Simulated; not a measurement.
The numbers below are computed, except where a source is named.
Tc XXIV, 20 electrons, occupied as [Ne] 3p6 3d2 4f2 (not the ground configuration). Level of theory: Dirac Kohn-Sham, PBE, spin-unpolarised, spherical densities, point nucleus; open shells fill j = l - 1/2 first (a radial shooting solver on a logarithmic mesh with Libxc functionals).

Normalised radial functions P(r) = r R(r) (large component), r in bohr:

r,2p1/2
0.001676,0.0142
0.002131,0.0200
0.002709,0.0285
0.003444,0.0411
0.004378,0.0597
0.005566,0.0872
0.007075,0.1280
0.008923,0.1854
0.01134,0.2713
0.01442,0.3942
0.01833,0.5659
0.0233,0.7984
0.02963,1.0999
0.03766,1.4682
0.04788,1.8814
0.06086,2.2884
0.07737,2.6057
0.09836,2.7302
0.125,2.5771
0.159,2.1349
0.2021,1.5023
0.2569,0.8627
0.3266,0.3842
0.4118,0.1297
0.5236,0.0284
0.6656,0.0038
0.8461,0.0003
1.076,0.0000
1.367,0.0000
1.738,0.0000
2.21,0.0000

2p1/2: eigenvalue -3745.1 eV, 0 radial nodes, <r> = 0.126 bohr, 90 % of the charge inside 0.206 bohr.

The calculation behind this needed 0.12 s (wall time) on one thread of Arm Neoverse N1. The host was shared, so the time is rough.
